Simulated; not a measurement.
CH3FSZn (`[F][Zn][CH2]S`). Total charge 0; spin multiplicity 1. The structure was optimised at the PBE0-D4/def2-TZVP level. It is one conformer, not always the lowest.

```xyz
7

F     2.889    1.148    0.117
Zn    1.183    0.751    0.127
C    -0.672    0.246    0.130
S    -0.881   -1.558    0.170
H    -1.241    0.684   -0.690
H    -1.122    0.598    1.060
H    -0.156   -1.868   -0.915
```

(1) What is the dipole moment at ωB97M-V/def2-TZVPP? (Best estimate.)

(2) And with PBE, r2SCAN, B3LYP? (Estimate.)

(3) Give the Mulliken charges with ωB97M-V, PBE, B3LYP in def2-TZVPP. (Estimate.)

## Answers

(1) The calculation gave: 2.19 D, with components (-2.05, 0.56, -0.51) D in this frame, pointing from negative to positive charge.

(2) The program gave: PBE 2.21 D, r2SCAN 2.23 D, B3LYP 2.30 D.

(3) Computed: 
| atom | ωB97M-V | PBE | B3LYP |
| --- | --- | --- | --- |
| F1 | -0.48 | -0.43 | -0.48 |
| Zn2 | 0.58 | 0.44 | 0.54 |
| C3 | -0.35 | -0.21 | -0.24 |
| S4 | -0.15 | -0.18 | -0.17 |
| H5 | 0.15 | 0.13 | 0.13 |
| H6 | 0.15 | 0.13 | 0.13 |
| H7 | 0.10 | 0.11 | 0.09 |

B3LYP here is the variant with VWN-RPA as its local correlation; programs differ in this.

Wall times of runs on this molecule (7 atoms): PBE0-D4/def2-TZVPP single point, 2.7 s; B97M-V/def2-TZVPP single point, 8 s; wB97M-V/def2-TZVPP single point, 9.5 s; PBE0-D4/def2-TZVP relaxation, 19 s; PBE0-D4/def2-TZVP vibrational analysis, 78 s. They ran on 4 threads (processor not recorded). The program was a development build.
